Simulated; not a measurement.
Task: Name a neutral molecule of C, Ge, S and H with HOMO–LUMO gap (PBE/def2-TZVPP) between 2.55 and 2.85 eV and zero-point energy (PBE0-D4/def2-TZVP) between 187 and 203 kJ/mol (PBE0-D4/def2-TZVP geometry).

Result: `C[CH2][Ge][SH]` (2.65 eV, 194.7 kJ/mol). Other molecules can fit too; these were computed, each in one conformer that needn't be the lowest.

Wall-clock time of a run on this molecule: PBE0-D4/def2-TZVP vibrational analysis, 73 s. It ran on 4 threads of Intel Xeon 6975P-C. Shared host; development build.
